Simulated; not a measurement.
Q: Hs3+, configuration [Rn] 5f14 6d5 (not the ground configuration). All-electron calculation, scalar-relativistic Kohn-Sham, SOGGA, spin-polarised, spherical densities, finite nucleus; open shells are filled with parallel spins first (spin-orbit coupling, left out, can overturn this in heavy ions); Fermi nuclear charge, rms radius 5.97 fm (estimated from 0.836 A^(1/3) + 0.57 fm). Program: a radial shooting solver on a logarithmic mesh with Libxc functionals. Some entries of the table are withheld. Estimate them.

| orbital | occ. | eigenvalue (hartree) | <r> (bohr) | <1/r> (bohr^-1) |
|---|---|---|---|---|
| 1s down | 1 | -6398.061 | 0.01051 | 170.5 |
| 1s up | 1 | -6398.061 | 0.01051 | 170.5 |
| 2s up | 1 | -1280.185 | 0.04410 | 40.29 |
| 2s down | 1 | -1280.179 | 0.04410 | 40.29 |
| 2p up | 3 | -986.8702 | 0.04359 | 29.84 |
| 2p down | 3 | -986.8652 | 0.04359 | 29.84 |
| 3s up | 1 | -340.1552 | 0.1147 | 14.50 |
| 3s down | 1 | -340.1531 | 0.1147 | 14.50 |
| 3p up | 3 | -261.4366 | 0.1232 | 11.65 |
| 3p down | 3 | -261.4345 | 0.1232 | 11.65 |
| 3d up | 5 | -209.7733 | 0.1133 | 10.55 |
| 3d down | 5 | -209.7695 | 0.1133 | 10.55 |
| 4s up | 1 | -95.68141 | 0.2450 | 6.351 |
| 4s down | 1 | -95.67695 | 0.2450 | 6.351 |
| 4p up | 3 | -70.16303 | 0.2720 | 5.267 |
| 4p down | 3 | -70.15892 | 0.2720 | 5.267 |
| 4d up | 5 | -50.48695 | 0.2808 | 4.726 |
| 4d down | 5 | -50.48208 | 0.2808 | 4.726 |
| 4f up | 7 | -31.65195 | 0.2679 | 4.376 |
| 4f down | 7 | -31.64735 | 0.2679 | 4.376 |
| 5s up | 1 | -24.52487 | 0.4874 | 2.991 |
| 5s down | 1 | -24.51438 | 0.4874 | 2.991 |
| 5p up | 3 | -16.12548 | 0.5601 | 2.478 |
| 5p down | 3 | -16.11629 | 0.5601 | 2.478 |
| 5d up | 5 | -9.10084 | 0.6370 | 2.104 |
| 5d down | 5 | -9.09145 | 0.6366 | 2.105 |
| 6s up | 1 | -4.94766 | 1.027 | 1.316 |
| 6s down | 1 | -4.89788 | 1.020 | 1.327 |
| 6p up | 3 | -2.84610 | 1.289 | 1.010 |
| 6p down | 3 | -2.74965 | 1.274 | 1.026 |
| 5f up | 7 | -2.66759 | (1) | (2) |
| 5f down | 7 | -2.64397 | (3) | (4) |
| 6d up | 5 | -1.24482 | 1.820 | 0.6953 |
| 7s up | 0 | (5) | 2.371 | 0.5368 |
| 6d down | 0 | -1.10833 | 1.824 | 0.6991 |
| 7s down | 0 | (6) | 2.416 | 0.5242 |
| 7p up | 0 | -0.80235 | 3.094 | 0.4072 |

A: 
(1) 5f up <r> (bohr): 0.8034
(2) 5f up <1/r> (bohr^-1): 1.625
(3) 5f down <r> (bohr): 0.7966
(4) 5f down <1/r> (bohr^-1): 1.635
(5) 7s up eigenvalue (hartree): -1.23068
(6) 7s down eigenvalue (hartree): -1.10261

Time and hardware: the calculation behind this took 0.5 s (wall time) on one thread (processor not recorded).
